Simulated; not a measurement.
Values are calculated unless marked as measured or tabulated.
The beryllium ion Be3+, configuration 1s0.5 2s0.5 (fractional occupations, a model configuration). Level of theory: scalar-relativistic Kohn-Sham, OLYP, spin-polarised, spherical densities, point nucleus; open shells are filled with parallel spins first (a radial shooting solver on a logarithmic mesh with Libxc functionals).

Radial electron density D(r) = 4 pi r^2 rho(r):

```
   r/bohr * D(r) (the largest magnitude, 1.19, reaches the edge; | marks zero)
  0.02713 |   *
  0.02986 |    *
  0.03287 |     *
   0.0359 |      *
  0.03951 |       *
  0.04349 |        *
  0.04788 |          *
   0.0527 |            *
  0.05801 |              *
  0.06386 |                *
  0.07029 |                  *
  0.07737 |                     *
  0.08517 |                        *
  0.09375 |                           *
   0.1032 |                               *
   0.1136 |                                  *
    0.125 |                                      *
   0.1376 |                                          *
   0.1515 |                                             *
   0.1668 |                                                *
   0.1836 |                                                   *
   0.2021 |                                                     *
   0.2224 |                                                      *
   0.2448 |                                                      *
   0.2674 |                                                     *
   0.2943 |                                                   *
    0.324 |                                                *
   0.3566 |                                            *
   0.3925 |                                       *
   0.4321 |                                 *
   0.4756 |                            *
   0.5236 |                       *
   0.5763 |                  *
   0.6344 |               *
   0.6983 |            *
   0.7686 |           *
   0.8461 |           *
   0.9314 |            *
    1.025 |              *
    1.128 |               *
    1.242 |                *
    1.367 |                *
    1.505 |                *
    1.657 |              *
    1.824 |           *
    1.991 |        *
    2.192 |      *
    2.413 |   *
    2.656 |  *
    2.924 | *
    3.218 |*
    3.543 *
      3.9 *
    4.293 *
    4.725 *
```

D(r) has 2 maxima, at r = 0.237, 1.32 bohr, and minima at 0.800 bohr, inside which lie 0.52 electrons.

Timing: the run behind this took 0.06 s of wall time on one thread of Arm Neoverse V2. The host was shared with other jobs, which can slow a run.
